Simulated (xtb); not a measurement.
xtb input (GFN2-xTB):

```bash
xtb mol.xyz --gfn 2 --ohess tight --chrg 0 --uhf 1
```
mol.xyz:
```
9

O      2.69034595     0.66264094    -0.22282072
C      1.38761434     0.15850447    -0.07800136
C      1.13818495    -1.24010252     0.02260128
C     -0.23680037    -1.40099581     0.11712837
Se    -1.29845075     0.11656728     0.07658772
C      0.38513737     1.03155061    -0.10967924
H      3.33990240    -0.07386725    -0.19411465
H      1.83719943    -2.00852058    -0.01548661
H      0.42481515     2.07055178    -0.15803914
```

End of the output:

```
    mode    ω/cm⁻¹     T·S(HO)/kcal·mol⁻¹    T·S(FR)/kcal·mol⁻¹   T·S(vib)
   ------------------------------------------------------------------------
       1    195.29    -0.64909 ( 99.57%)    -0.65283 (  0.43%)    -0.64911
       2    224.65    -0.57283 ( 99.76%)    -0.61135 (  0.24%)    -0.57293
   ------------------------------------------------------------------------

   temp. (K)  partition function   enthalpy   heat capacity  entropy
                                   cal/mol     cal/K/mol   cal/K/mol   J/K/mol
 298.15  VIB   6.20                 1957.802     15.379     10.194
         ROT  0.211E+06              888.752      2.981     27.347
         INT  0.131E+07             2846.554     18.360     37.541
         TR   0.171E+28             1481.254      4.968     40.828
         TOT                        4327.8079    23.3281    78.3690   327.8960

       T/K    H(0)-H(T)+PV         H(T)/Eh          T*S/Eh         G(T)/Eh
   ------------------------------------------------------------------------
    298.15    0.689680E-02    0.611881E-01    0.372356E-01    0.239524E-01
   ------------------------------------------------------------------------

         :::::::::::::::::::::::::::::::::::::::::::::::::::::
         ::                  THERMODYNAMIC                  ::
         :::::::::::::::::::::::::::::::::::::::::::::::::::::
         :: total free energy         -17.172350783928 Eh   ::
         ::.................................................::
         :: total energy              -17.196303214304 Eh   ::
         :: zero point energy           0.054291279334 Eh   ::
         :: G(RRHO) w/o ZPVE           -0.030338848958 Eh   ::
         :: G(RRHO) contrib.            0.023952430376 Eh   ::
         :::::::::::::::::::::::::::::::::::::::::::::::::::::

optimized geometry written to: xtbopt.xyz

           -------------------------------------------------
          | TOTAL ENERGY              -17.196303214304 Eh   |
          | TOTAL ENTHALPY            -17.135115134047 Eh   |
          | TOTAL FREE ENERGY         -17.172350783928 Eh   |
          | GRADIENT NORM               0.000268203990 Eh/α |
          | HOMO-LUMO GAP               3.233839190713 eV   |
           -------------------------------------------------

------------------------------------------------------------------------
------------------------------------------------------------------------
 total:
 SCF:
 ANC optimizer:
 analytical hessian:
```
